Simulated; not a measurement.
Final energies of [H8NSi3]+ in kcal/mol relative to the state "singlet", each level at its own relaxed geometry (unnamed code in def2-TZVP; open shells unrestricted; singlets unrestricted at PBE, unrestricted at r2SCAN, unrestricted at B3LYP (VWN5), unrestricted at PBE0). An optimiser finds the nearest stationary point, so a lower structure may exist.

The multiplicity alone is fixed; the levels may sit in different spatial states of the open shells.

The structure taken as zero, at PBE0/def2-TZVP:

```xyz
12

Si    -1.5874     0.9365    -0.0606
N     -0.1792     0.1058    -0.0069
Si    -0.1466    -1.7038     0.1268
Si     1.4263     0.9489    -0.0779
H     -1.5577     2.4024    -0.1721
H     -2.8610     0.2044     0.0033
H      0.5253    -2.1937    -1.0929
H     -1.5669    -2.1095     0.2061
H      0.6105    -2.0077     1.3571
H      2.1112     0.6350     1.1915
H      1.1010     2.3850    -0.2188
H      2.1247     0.3968    -1.2555
```
Charge +1, spin multiplicity 1.

Some of these ends are very flat (a mode under 20 cm⁻¹), so their symmetry is not resolved and earns no star.

```json
[
 {"state": "triplet", "ends at PBE0 as": "bonds of the start (Cs)", "PBE": "54.7", "r2SCAN": "53.4", "B3LYP (VWN5)": "58.2", "PBE0": "57.2"},
 {"state": "singlet", "ends at PBE0 as": "bonds of the start (C2v)", "PBE": "0.0", "r2SCAN": "0.0", "B3LYP (VWN5)": "0.0", "PBE0": "0.0"}
]
```
